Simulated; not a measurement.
What each rung costs, and what it gives

Saddle point of CH₇ClOSi, closed shell (CH₅ClOSi ([CH3][O][SiH2][Cl]) + H₂ → SiH₃Cl ([SiH3][Cl]) + CH₄O ([CH3][OH]); bonds formed: Si1–H8, O2–H7; bonds broken: Si1–O2, H7–H8), PBE0-D4/def2-TZVP structure:

Si1  (-0.492, 0.619, 1.043)
O2  (-0.035, 0.269, -0.684)
C3  (0.249, -1.003, -1.268)
H4  (-1.385, -0.583, 1.062)
H5  (-1.419, 1.740, 1.336)
Cl6  (0.769, 0.074, 2.600)
H7  (0.680, 1.090, -0.380)
H8  (0.702, 1.757, 0.532)
H9  (1.242, -1.344, -0.970)
H10  (-0.502, -1.712, -0.919)
H11  (0.191, -0.907, -2.352)
(Å)

Barriers are electronic and count from the start structure reached by relaxing down the imaginary mode.

Computed with an electronic-structure code (basis: as named in each row); correlated methods freeze the cores. B3LYP uses VWN-RPA correlation. Extrapolation: Hartree–Fock as exp(−7.88 √X), correlation as X^−2.97.

Times are rough, for one single point on 4 threads of a shared host (Intel Xeon).

The estimate by CCSD(T) at an estimated basis limit (MP2 extrapolated from triple and quadruple zeta, plus CCSD(T) − MP2 in triple zeta) is 54.81 kcal/mol.

| method | basis | time (s) | barrier (kcal/mol) | method less estimate |
| --- | --- | --- | --- | --- |
| HF | STO-3G | under 1 | 79.15 | 24.33 |
| PBE-D4 | STO-3G | 2 | 45.19 | -9.62 |
| SPW92 | def2-SVP | 2 | 34.28 | -20.53 |
| PBE-D4 | def2-SVP | 3 | 42.81 | -12.00 |
| B3LYP-D4 | 6-31G | 3 | 48.95 | -5.86 |
| PBE0-D4 | def2-SVP | 4 | 46.29 | -8.52 |
| SPW92 | def2-TZVPP | 6 | 37.09 | -17.72 |
| BLYP-D4 | def2-TZVPP | 7 | 52.04 | -2.78 |
| B3LYP-D4 | def2-TZVPP | 7 | 53.93 | -0.88 |
| BHLYP-D4 | def2-TZVPP | 7 | 57.96 | 3.14 |
| PBE0-D4 | def2-TZVPP | 8 | 49.24 | -5.57 |
| PBE-D4 | def2-TZVPP | 8 | 45.95 | -8.86 |
| CAM-B3LYP-D4 | def2-TZVPP | 8 | 54.12 | -0.69 |
| wB97M-V | def2-SVP | 10 | 48.79 | -6.02 |
| r2SCAN0-D4 | def2-TZVPP | 10 | 51.91 | -2.91 |
| r2SCAN-D4 | def2-TZVPP | 11 | 49.94 | -4.87 |
| CCSD(T) | def2-SVP | 13 | 54.20 | -0.62 |
| RPA on PBE | def2-TZVPP | 14 | 55.25 | 0.43 |
| wB97X-V | def2-TZVPP | 15 | 53.74 | -1.07 |
| B97M-V | def2-TZVPP | 16 | 51.63 | -3.18 |
| wB97M-V | def2-TZVPP | 16 | 52.99 | -1.82 |
| B2PLYP | def2-TZVPP | 16 | 55.20 | 0.38 |
| PBE-QIDH | def2-TZVPP | 19 | 52.67 | -2.14 |
| MP2 | def2-QZVPP | 61 | 54.71 | -0.10 |
| CCSD(T) | def2-TZVPP | 160 | 55.07 | 0.25 |

All methods are single points on the PBE0-D4 structures.

The T1 diagnostic stays at or below 0.012.

Labels in which every atom is bracketed show which atoms are joined, not bond orders.
